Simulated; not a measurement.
Se28+, configuration [He] 2s2 2p1 3s1 (not the ground configuration).

Method: Dirac Kohn-Sham, XLYP, spin-unpolarised, spherical densities, point nucleus; open shells fill j = l - 1/2 first; computed with a radial shooting solver on a logarithmic mesh with Libxc functionals.

Energy parts (eV):
| part | energy |
|---|---|
| total | -43204.556 |
| kinetic | 44642.815 |
| electron-nucleus | -90334.722 |
| Hartree | 3413.646 |
| exchange-correlation | -926.294 |

Orbitals (lengths in bohr, moments of r in powers of bohr):
orbital  occ.  eigenvalue (eV)       <r^4>  small-component weight
1s1/2       2        -14514.16  0.00001715                1.53e-02
2s1/2       2        -3250.464    0.002556                3.46e-03
2p1/2       1        -3157.455    0.001609                3.41e-03
2p3/2       0        -3106.961    0.001718                3.35e-03
3s1/2       1        -1357.205     0.06344                1.41e-03

The highest occupied level is 3s1/2 at -1357.2 eV. The configuration is held as typed, so some empty levels lie below it. Summed over all electrons, <r^2> = 0.3218 bohr^2, which gives a Langevin (diamagnetic) susceptibility term of -0.255 x 10^-6 cm^3/mol. The density falls to 0.001 e/bohr^3 at r = 1.00 bohr.

Cost: the calculation behind this needed 0.07 s (wall time) on one thread (processor not recorded).
